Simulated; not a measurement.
A geometry optimisation was started from the structure below. ZnF2 (intended: bonds Zn1–F2, Zn1–F3), positions of Zn1 and F2 exchanged.

```xyz
3

Zn    -0.2108     1.2548    -1.1026
F      0.0000     0.0000     0.0000
F      0.2108    -1.2548     1.1026
```
Charge 0, spin multiplicity 3.

Problem. What does the optimisation end at, by PBE/def2-TZVP, unrestricted?

Solution. After 5 energy evaluations the energy has fallen by 0.81 eV and it ends as a complex of FZn + F (closest contact F2···F3 2.2 Å). The end point (C∞v): saddle of order 2, 117i, 117i cm⁻¹. The lowest imaginary mode moves mainly F2, F3. The symmetry of the start probably held the run here.
Followed downhill from there, the structure relaxes by a further 0.94 eV and now the intended bonds are there. Newly counted as bonds: Zn1–F3 (3.97 → 1.99 Å). The end point (C2v): minimum.

Final geometry:
Bonds (Å): Zn1–F2 1.991, Zn1–F3 1.991; angles (°): F2–Zn1–F3 62.5.

At the end point <S²> = 2.00. The multiplicity was held at 3; other spin states were not compared, and one may lie lower. At the first point: Which piece holds the spin is not read from the run. Bonds are judged by distance (1.2 times the sum of covalent radii, 1.32 for bridging hydrogen, 1.5 where pieces are held stiffly; atoms across a flat four-ring of two O, N, S or halogen bridges, and doubly bridged s-block atoms, are not joined).
